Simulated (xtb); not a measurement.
Relaxation of [Cl7Si3]+ (intended: bonds 7 Cl–Si, 2 Si–Si; reference geometry (rough xTB geometry)). Method: GFN2-xTB (xtb 6.7.1).

```bash
xtb start.xyz --gfn 2 --chrg 1 --uhf 0 --ohess vtight --cycles 600 --iterations 500
```

```xyz
10

Cl     0.653333     2.428250    -2.837034
Si    -0.434781     1.552871    -1.456214
Cl    -2.367306     1.558290    -1.830910
Si     0.391741     0.616234     0.632744
Cl     2.315586     1.177699     0.693941
Cl    -0.676385     1.574867     2.031907
Si     0.091901    -1.769183     0.703570
Cl     1.089538    -2.518508     2.261884
Cl     0.810083    -2.476308    -1.040494
Cl    -1.873678    -2.144147     0.840675
```

Output:

```
   -------------------------------------------------
          |                Calculation Setup                |
           -------------------------------------------------

          program call               : xtb start.xyz --gfn 2 --chrg 1 --uhf 0 --ohess vtight --cycles 600 --iterations 500
          coordinate file            : start.xyz


           -------------------------------------------------
          |                 G F N 2 - x T B                 |
           -------------------------------------------------

        Reference                      10.1021/acs.jctc.8b01176
      * Hamiltonian:
        H0-scaling (s, p, d)           1.850000    2.230000    2.230000
        zeta-weighting                 0.500000
      * Dispersion:
        s8                             2.700000
        a1                             0.520000
        a2                             5.000000
        s9                             5.000000
      * Repulsion:
        kExp                           1.500000    1.000000
        rExp                           1.000000
      * Coulomb:
        alpha                          2.000000
        third order                    shell-resolved
        anisotropic                    true
        a3                             3.000000
        a5                             4.000000
        cn-shift                       1.200000
        cn-exp                         4.000000
        max-rad                        5.000000


          ...................................................
          :                      SETUP                      :
          :.................................................:
          :  # basis functions                 100          :
          :  # atomic orbitals                  90          :
          :  # shells                           30          :
          :  # electrons                        60          :
          :  max. iterations                   500          :
          :  Hamiltonian                  GFN2-xTB          :
          :  restarted?                      false          :
          :  GBSA solvation                  false          :
          :  PC potential                    false          :
          :  electronic temp.          300.0000000     K    :
          :  accuracy                    1.0000000          :
          :  -> integral cutoff          0.2500000E+02      :
          :  -> integral neglect         0.1000000E-07      :
          :  -> SCF convergence          0.1000000E-05 Eh   :
          :  -> wf. convergence          0.1000000E-03 e    :
          :  Broyden damping             0.4000000          :
          :  net charge                          1          :
          :  unpaired electrons                  0          :
          ...................................................

 iter      E             dE          RMSdq      gap      omega  full diag
   1    -36.8521009 -0.368521E+02  0.894E+00    2.83       0.0  T
   2    -36.9306030 -0.785021E-01  0.729E+00    2.19       1.0  T
   3    -36.9497148 -0.191118E-01  0.395E+00    2.17       1.0  T
   4    -36.9345863  0.151285E-01  0.266E+00    1.59       1.0  T
   5    -36.9559100 -0.213237E-01  0.105E+00    2.00       1.0  T
   6    -36.9610036 -0.509362E-02  0.593E-01    1.94       1.0  T
   7    -36.9620839 -0.108025E-02  0.416E-01    1.97       1.0  T
   8    -36.9630915 -0.100760E-02  0.105E-01    1.94       1.0  T
   9    -36.9631165 -0.250395E-04  0.596E-02    1.92       1.0  T
  10    -36.9631318 -0.152487E-04  0.356E-02    1.94       1.0  T
  11    -36.9631326 -0.862276E-06  0.301E-02    1.93       1.1  T
  12    -36.9631368 -0.414235E-05  0.140E-02    1.93       2.3  T
  13    -36.9631364  0.354886E-06  0.143E-02    1.93       2.2  T
  14    -36.9631376 -0.120261E-05  0.528E-03    1.94       6.0  T
  15    -36.9631377 -0.493607E-07  0.534E-03    1.94       5.9  T
  16    -36.9631378 -0.149449E-06  0.208E-03    1.94      15.2  T
  17    -36.9631378 -0.128127E-07  0.116E-03    1.94      27.2  T
  18    -36.9631378 -0.524027E-08  0.573E-04    1.94      55.2  T
  19    -36.9631378 -0.703380E-09  0.287E-04    1.94     110.2  T

   *** convergence criteria satisfied after 19 iterations ***

         #    Occupation            Energy/Eh            Energy/eV
      -------------------------------------------------------------
         1        2.0000           -1.2397389             -33.7350
       ...           ...                  ...                  ...
        24        2.0000           -0.5796035             -15.7718
        25        2.0000           -0.5784082             -15.7393
        26        2.0000           -0.5778507             -15.7241
        27        2.0000           -0.5684434             -15.4681
        28        2.0000           -0.5674243             -15.4404
        29        2.0000           -0.5636016             -15.3364
        30        2.0000           -0.5363211             -14.5940 (HOMO)
[...]
   full:        0.312       0.524      -0.147       1.594
Molecule has no symmetry elements
It seems to be the C1 point group
molecular quadrupole (traceless):
                xx          xy          yy          xz          yz          zz
 q only:       -1.125       5.259       1.551      -5.059      -7.779      -0.426
  q+dip:       -1.551       5.846       1.641      -4.875      -6.973      -0.089
   full:       -2.905       7.370       2.516      -5.307      -6.352       0.390

           -------------------------------------------------
          |                Geometry Summary                 |
           -------------------------------------------------

      molecular mass/u    :      332.4270592
   center of mass at/Å    :       -0.0022639      -0.0079974      -0.0073186
  moments of inertia/u·Å² :        0.1281914E+04   0.1807640E+04   0.1927651E+04
rotational constants/cm⁻¹ :        0.1315036E-01   0.9325771E-02   0.8745166E-02

 * 6 selected distances

     #   Z          #   Z                                           value/Å
     1  17 Cl       2  14 Si                                      1.9706716
     2  14 Si       3  17 Cl                                      1.9698838 (min)
     4  14 Si       5  17 Cl                                      1.9937688 (max)
     4  14 Si       6  17 Cl                                      1.9927016
     7  14 Si       8  17 Cl                                      1.9843517
     7  14 Si      10  17 Cl                                      1.9847972

 * 1 distinct bonds (by element types)

   Z      Z             #   av. dist./Å        max./Å        min./Å
  14 Si  17 Cl          6     1.9826958     1.9937688     1.9698838

           -------------------------------------------------
          |               Frequency Printout                |
           -------------------------------------------------
 projected vibrational frequencies (cm⁻¹)
eigval :       -0.00    -0.00    -0.00    -0.00     0.00     0.00
eigval :       16.11    41.41    50.05    55.04    62.82    85.01
eigval :       91.07    98.73   109.48   113.31   135.96   142.59
eigval :      148.78   191.70   205.98   264.45   282.21   319.13
eigval :      483.74   519.04   549.90   558.96   583.14   613.55
 reduced masses (amu)
   1: 34.90   2: 33.99   3: 33.76   4: 34.15   5: 34.51   6: 33.94   7: 35.42   8: 35.17
   9: 35.20  10: 35.17  11: 34.13  12: 34.96  13: 34.06  14: 35.16  15: 34.09  16: 33.58
  17: 32.89  18: 33.49  19: 33.67  20: 32.73  21: 32.63  22: 33.40  23: 30.33  24: 29.85
  25: 31.87  26: 31.31  27: 30.82  28: 30.65  29: 30.75  30: 30.71
 IR intensities (km·mol⁻¹)
   1:  0.45   2:  1.74   3:  2.30   4:  1.60   5:  0.70   6:  2.14   7:  0.01   8:  0.70
   9:  1.09  10:  4.05  11: 18.48  12:  1.70  13:  1.05  14:  2.86  15:  2.89  16: 20.61
  17: 27.92  18: 10.20  19:  3.10  20: 31.27  21: 28.19  22:  2.32  23: 12.98  24: 26.44
  25: 59.58  26: 65.66  27:  7.57  28:  2.33  29: 28.91  30: 44.86
 Raman intensities (Ä⁴*amu⁻¹)
   1:  0.00   2:  0.00   3:  0.00   4:  0.00   5:  0.00   6:  0.00   7:  0.00   8:  0.00
   9:  0.00  10:  0.00  11:  0.00  12:  0.00  13:  0.00  14:  0.00  15:  0.00  16:  0.00
  17:  0.00  18:  0.00  19:  0.00  20:  0.00  21:  0.00  22:  0.00  23:  0.00  24:  0.00
  25:  0.00  26:  0.00  27:  0.00  28:  0.00  29:  0.00  30:  0.00
 output can be read by thermo (or use thermo option).
 writing <g98.out> molden fake output.
 recommended (thermochemical) frequency scaling factor: 1.0
           -------------------------------------------------
          |             Thermodynamic Functions             |
           -------------------------------------------------

c1  symmetry found (for desy threshold:  0.10E+00) used in thermo

          ...................................................
          :                      SETUP                      :
          :.................................................:
          :  # frequencies                          24      :
          :  # imaginary freq.                       0      :
          :  linear?                             false      :
          :  only rotor calc.                    false      :
          :  symmetry                               c1      :
          :  rotational number                       1      :
          :  scaling factor                  1.0000000      :
          :  rotor cutoff                   50.0000000 cm⁻¹ :
          :  imag. cutoff                  -20.0000000 cm⁻¹ :
          :.................................................:

    mode    ω/cm⁻¹     T·S(HO)/kcal·mol⁻¹    T·S(FR)/kcal·mol⁻¹   T·S(vib)
   ------------------------------------------------------------------------
       1     16.11    -2.10623 (  1.06%)    -1.39197 ( 98.94%)    -1.39958
       2     41.41    -1.54753 ( 32.00%)    -1.11232 ( 68.00%)    -1.25157
       3     50.05    -1.43575 ( 50.09%)    -1.05621 ( 49.91%)    -1.24634
       4     55.04    -1.37967 ( 59.49%)    -1.02803 ( 40.51%)    -1.23723
       5     62.82    -1.30191 ( 71.36%)    -0.98889 ( 28.64%)    -1.21226
       6     85.01    -1.12454 ( 89.31%)    -0.89928 ( 10.69%)    -1.10046
       7     91.07    -1.08438 ( 91.67%)    -0.87890 (  8.33%)    -1.06726
       8     98.73    -1.03734 ( 93.83%)    -0.85497 (  6.17%)    -1.02608
       9    109.48    -0.97736 ( 95.83%)    -0.82435 (  4.17%)    -0.97098
      10    113.31    -0.95746 ( 96.35%)    -0.81416 (  3.65%)    -0.95222
      11    135.96    -0.85270 ( 98.20%)    -0.76019 (  1.80%)    -0.85104
      12    142.59    -0.82553 ( 98.51%)    -0.74609 (  1.49%)    -0.82435
      13    148.78    -0.80135 ( 98.74%)    -0.73349 (  1.26%)    -0.80050
      14    191.70    -0.65931 ( 99.54%)    -0.65842 (  0.46%)    -0.65931
      15    205.98    -0.61985 ( 99.65%)    -0.63713 (  0.35%)    -0.61991
      16    264.45    -0.48664 ( 99.87%)    -0.56311 (  0.13%)    -0.48674
      17    282.21    -0.45325 ( 99.90%)    -0.54385 (  0.10%)    -0.45334
   ------------------------------------------------------------------------

   temp. (K)  partition function   enthalpy   heat capacity  entropy
                                   cal/mol     cal/K/mol   cal/K/mol   J/K/mol
 298.15  VIB  0.572E+08             8440.870     37.770     58.804
         ROT  0.511E+07              888.752      2.981     33.676
         INT  0.292E+15             9329.622     40.751     92.480
         TR   0.586E+28             1481.254      4.968     43.279
         TOT                       10810.8761    45.7193   135.7588   568.0147

       T/K    H(0)-H(T)+PV         H(T)/Eh          T*S/Eh         G(T)/Eh
   ------------------------------------------------------------------------
    298.15    0.172282E-01    0.302642E-01    0.645034E-01   -0.342391E-01
   ------------------------------------------------------------------------

         :::::::::::::::::::::::::::::::::::::::::::::::::::::
         ::                  THERMODYNAMIC                  ::
         :::::::::::::::::::::::::::::::::::::::::::::::::::::
         :: total free energy         -36.935772488643 Eh   ::
         ::.................................................::
         :: total energy              -36.901533353168 Eh   ::
         :: zero point energy           0.013036011382 Eh   ::
         :: G(RRHO) w/o ZPVE           -0.047275146857 Eh   ::
         :: G(RRHO) contrib.           -0.034239135475 Eh   ::
         :::::::::::::::::::::::::::::::::::::::::::::::::::::

optimized geometry written to: xtbopt.xyz


           -------------------------------------------------
          | TOTAL ENERGY              -36.901533353168 Eh   |
          | TOTAL ENTHALPY            -36.871269114047 Eh   |
          | TOTAL FREE ENERGY         -36.935772488643 Eh   |
          | GRADIENT NORM               0.000933313300 Eh/α |
          | HOMO-LUMO GAP               3.117378365138 eV   |
           -------------------------------------------------
```

The run did not converge; its last values are not results. Cause: the optimiser ran out of steps.
